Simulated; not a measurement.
tert-butylarsine (C4H11As), SMILES CC(C)(C)[AsH2].

Coordinates come from a PBE-D3(BJ)/def2-SVP optimisation.

Two levels are set side by side: PBE/def2-SVPD and PBE0/def2-SVPD. Energy differences of separate SCF runs at the same geometry; the states with an electron removed or added have multiplicity 2 and 2. Differences are taken from unrounded values.

```
quantity                           PBE0
---------------------------------  ----
vertical ionisation energy (eV)    9.01
vertical singlet–triplet gap (eV)  5.04
```

Problem. What does PBE give, and how far is it from PBE0? (Estimate from the structure and the level; the computed values follow.)

Solution. 
```json
[
 {"quantity": "vertical ionisation energy (eV)", "PBE": "8.88", "PBE minus PBE0": "-0.13"},
 {"quantity": "vertical singlet–triplet gap (eV)", "PBE": "4.92", "PBE minus PBE0": "-0.12"}
]
```
